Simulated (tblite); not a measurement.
C₆H₁₁BOSi.
SMILES with atom numbers: `[BH2:1][Si@:2]1([CH2:3][CH:4]=[CH2:5])[CH2:6][O:7][C:8]1=[CH2:9]` (hydrogens: H10, H11 on B1; H12, H13 on C3; H14 on C4; H15, H16 on C5; H17, H18 on C6; H19, H20 on C9)

Computed with GFN2-xTB (tblite), gas phase: L-BFGS steps from a force-field or distance-geometry start until the largest atomic force falls under 0.01 eV/Å.

The end geometry, which sets the zero of energy:
```
atom  x, y, z in Å
B1     -0.2620   -2.1352    1.2656
Si2     0.2674   -0.8499   -0.0958
C3     -1.1506    0.0314   -1.0684
C4     -2.1608    0.5667   -0.1190
C5     -2.2632    1.8377    0.2267
C6      1.7818   -1.1922   -1.2761
O7      2.5777   -0.1742   -0.6491
C8      1.7105    0.3587    0.2754
C9      1.9873    1.3774    1.0765
H10    -0.7917   -1.7675    2.2403
H11    -0.0653   -3.2827    1.1657
H12    -1.6194   -0.6896   -1.7397
H13    -0.7374    0.8394   -1.6716
H14    -2.8213   -0.1709    0.3198
H15    -2.9995    2.1817    0.9325
H16    -1.6114    2.5874   -0.1901
H17     2.2876   -2.1555   -1.1796
H18     1.6763   -0.9683   -2.3400
H19     1.2536    1.7285    1.7780
H20     2.9354    1.8876    1.0457
```

**Question.** These geometries come from the run, each turned onto the end geometry. Order them by energy, lowest first.
A.
```
atom  x, y, z in Å
B1     -0.3003   -2.1776    1.2376
Si2     0.3011   -0.8416   -0.0441
C3     -1.1240    0.0212   -1.0260
C4     -2.1451    0.5616   -0.0920
C5     -2.3046    1.8433    0.1868
C6      1.8032   -1.1873   -1.2415
O7      2.5944   -0.1500   -0.6463
C8      1.7347    0.3845    0.2888
C9      2.0145    1.4239    1.0621
H10    -0.5069   -1.8945    2.3517
H11    -0.4974   -3.2857    0.9223
H12    -1.5833   -0.7155   -1.6873
H13    -0.7148    0.8239   -1.6391
H14    -2.7688   -0.1813    0.3909
H15    -3.0515    2.1894    0.8806
H16    -1.6922    2.5996   -0.2754
H17     2.3223   -2.1429   -1.1408
H18     1.6692   -0.9828   -2.3061
H19     1.2913    1.7735    1.7755
H20     2.9530    1.9488    0.9992
```
B.
```
atom  x, y, z in Å
B1     -0.3029   -2.1868    1.1863
Si2     0.2977   -0.8157   -0.0624
C3     -1.1409    0.0393   -1.0290
C4     -2.1389    0.5694   -0.0627
C5     -2.3322    1.8507    0.1933
C6      1.8309   -1.2128   -1.2057
O7      2.6163   -0.1718   -0.6140
C8      1.7375    0.3953    0.2837
C9      2.0157    1.4435    1.0450
H10    -0.4656   -1.9590    2.3208
H11    -0.5502   -3.2673    0.8116
H12    -1.6127   -0.6929   -1.6859
H13    -0.7538    0.8436   -1.6528
H14    -2.7102   -0.1803    0.4711
H15    -3.0429    2.1890    0.9281
H16    -1.7721    2.6130   -0.3210
H17     2.3270   -2.1728   -1.0465
H18     1.7418   -1.0482   -2.2809
H19     1.2778    1.8395    1.7173
H20     2.9725    1.9347    1.0005
```
C.
```
atom  x, y, z in Å
B1     -0.2003   -2.1574    1.1575
Si2     0.3199   -0.7997   -0.0940
C3     -1.0692    0.0482   -0.9901
C4     -2.0363    0.4755    0.0620
C5     -2.2881    1.7627    0.1911
C6      1.7990   -1.1705   -1.1933
O7      2.6111   -0.6969   -0.0924
C8      1.7362    0.3046    0.3757
C9      1.9444    1.5035    0.8860
H10    -0.4779   -1.9473    2.2849
H11    -0.6475   -3.1527    0.7090
H12    -1.4992   -0.6862   -1.6652
H13    -0.6887    0.9169   -1.5466
H14    -2.5057   -0.2686    0.7206
H15    -2.9759    2.1679    0.9191
H16    -1.7886    2.4627   -0.4763
H17     1.8933   -2.2273   -1.3925
H18     1.8895   -0.4985   -2.0527
H19     1.0479    2.0673    1.1432
H20     2.9311    1.9064    1.0506
```
D.
```
atom  x, y, z in Å
B1     -0.2791   -2.1460    1.2518
Si2     0.2857   -0.8326   -0.0694
C3     -1.1526    0.0109   -1.0499
C4     -2.1703    0.5543   -0.1140
C5     -2.2842    1.8322    0.2010
C6      1.7921   -1.1762   -1.2589
O7      2.5879   -0.1523   -0.6437
C8      1.7248    0.3844    0.2867
C9      2.0204    1.4014    1.0842
H10    -0.6002   -1.8076    2.3229
H11    -0.3295   -3.2893    1.0147
H12    -1.6107   -0.7330   -1.7036
H13    -0.7509    0.8101   -1.6723
H14    -2.8275   -0.1790    0.3363
H15    -3.0286    2.1898    0.8903
H16    -1.6313    2.5728   -0.2287
H17     2.3045   -2.1365   -1.1658
H18     1.6697   -0.9553   -2.3217
H19     1.3006    1.7627    1.7945
H20     2.9743    1.8995    1.0423
```
E.
```
atom  x, y, z in Å
B1     -0.3216   -2.2268    1.1569
Si2     0.2934   -0.8520   -0.0990
C3     -1.1579    0.0487   -1.0280
C4     -2.1147    0.5852   -0.0221
C5     -2.3509    1.8649    0.2107
C6      1.8899   -1.2325   -1.1681
O7      2.6989   -0.3969   -0.3287
C8      1.7363    0.3301    0.3528
C9      1.9835    1.4868    0.9511
H10    -0.4422   -1.9776    2.2922
H11    -0.6395   -3.2924    0.7951
H12    -1.6629   -0.6893   -1.6559
H13    -0.7831    0.8531   -1.6633
H14    -2.6205   -0.1733    0.5663
H15    -3.0411    2.1609    0.9830
H16    -1.8797    2.6478   -0.3640
H17     2.3190   -2.2335   -1.2303
H18     1.8904   -0.7985   -2.1704
H19     1.2125    2.0241    1.4741
H20     2.9852    1.8815    0.9443
```

**Answer.** D (0.003 eV), A (0.006 eV), B (0.013 eV), E (0.081 eV), C (0.786 eV).

In the order of the answer:

```csv
step,E above end (eV),largest force (eV/Å),rms force component (eV/Å),rms distance from end (Å),rms bond change (Å),bond most changed (Å)
95,0.003,0.03,0.009,0.090,0.001,O7–C8 +0.003
72,0.006,0.02,0.006,0.146,0.001,Si2–C8 -0.003
49,0.013,0.07,0.022,0.186,0.002,Si2–C8 -0.006
19,0.081,0.21,0.070,0.268,0.005,B1–Si2 +0.015
1,0.786,1.13,0.348,0.388,0.030,Si2–C3 -0.074
```

The cost below is that of the whole relaxation. On one thread of an Arm Neoverse V1, shared host, this took 1.2 s.
